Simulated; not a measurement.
Exchange energies: the exact (Fock) value of the Kohn-Sham orbitals and density-functional approximations, as 100 (|E| - |E exact|)/|E exact|, negative where the magnitude is too small. Species: Mc [Rn] 5f14 6d10 7s2 7p3; Tc [Kr] 4d5 5s2. All-electron calculation, non-relativistic Kohn-Sham, PBE, spin-polarised, spherical densities, point nucleus. Program: a radial shooting solver on a logarithmic mesh with Libxc functionals. Every spin shell is full or empty, so the densities are truly spherical. Functionals are evaluated on that one density, not self-consistently.

functional,Mc,Tc
exact (hartree),-620.459,-124.292
LDA,-3.26,-5.15
PBE,-0.36,-0.40
revPBE,-0.30,-0.24
RPBE,-0.28,-0.18
AM05,-3.12,-4.77
SOGGA,-1.59,-2.38
B86b,-0.07,+0.04
G96,+0.44,+0.35
EV93,-0.63,-0.16
TPSS,-0.54,-0.20
revTPSS,-0.90,-0.86
SCAN,-0.08,+0.22
r2SCAN,-0.29,-0.06
MS2,-0.72,-0.50

Time and hardware: of two timed runs behind this, the shorter took 0.18 s of wall time and the longer 0.33 s, on one thread (processor not recorded).
